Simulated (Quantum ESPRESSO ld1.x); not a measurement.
Ra+, 87 electrons, occupied as [Hg] 6p4 7s1 6d2 (not the ground configuration). Calculated with ld1.x of Quantum ESPRESSO 7.5: Dirac Kohn-Sham, exchange-only PBE, spin-unpolarised, spherical densities, point nucleus; open shells are shared between the two j in proportion to 2j + 1.

Radial electron density D(r) = 4 pi r^2 rho(r):

| r (bohr) | D(r) (e/bohr) |
|---|---|
| 0.0006693 | 10.53 |
| 0.0007854 | 13.18 |
| 0.0009217 | 16.44 |
| 0.001082 | 20.42 |
| 0.001269 | 25.24 |
| 0.001478 | 30.70 |
| 0.001734 | 37.48 |
| 0.002035 | 45.40 |
| 0.002388 | 54.49 |
| 0.002802 | 64.70 |
| 0.003288 | 75.87 |
| 0.003859 | 87.66 |
| 0.004529 | 99.58 |
| 0.005314 | 110.9 |
| 0.006236 | 120.8 |
| 0.00726 | 128.1 |
| 0.00852 | 132.5 |
| 0.009998 | 133.3 |
| 0.01173 | 130.6 |
| 0.01377 | 125.5 |
| 0.01616 | 120.1 |
| 0.01896 | 117.3 |
| 0.02225 | 119.9 |
| 0.02611 | 129.0 |
| 0.03064 | 143.3 |
| 0.03596 | 158.3 |
| 0.04186 | 167.4 |
| 0.04913 | 166.6 |
| 0.05765 | 155.6 |
| 0.06765 | 141.4 |
| 0.07939 | 134.9 |
| 0.09317 | 141.7 |
| 0.1093 | 155.8 |
| 0.1283 | 161.4 |
| 0.1506 | 147.1 |
| 0.1767 | 119.3 |
| 0.2057 | 99.34 |
| 0.2414 | 98.44 |
| 0.2833 | 110.0 |
| 0.3324 | 112.2 |
| 0.3901 | 94.34 |
| 0.4578 | 66.66 |
| 0.5372 | 45.59 |
| 0.6304 | 36.47 |
| 0.7398 | 32.87 |
| 0.8682 | 27.77 |
| 1.019 | 20.43 |
| 1.186 | 14.00 |
| 1.392 | 9.501 |
| 1.633 | 6.896 |
| 1.917 | 5.095 |
| 2.249 | 3.593 |
| 2.64 | 2.416 |
| 3.098 | 1.615 |
| 3.635 | 1.084 |
| 4.266 | 0.6903 |
| 5.006 | 0.3869 |
| 5.828 | 0.1883 |
| 6.839 | 0.07032 |
| 8.026 | 0.01956 |
| 9.418 | 0.003804 |
| 11.05 | 0.0004919 |

D(r) has 4 maxima, at r = 0.00953, 0.0450, 0.124, 0.314 bohr, and minima at 0.0193, 0.0794, 0.223 bohr, inside which lie 2.06, 10.96, 30.04 electrons.

The run behind this took 0.8 s of wall time on one thread (processor not recorded).
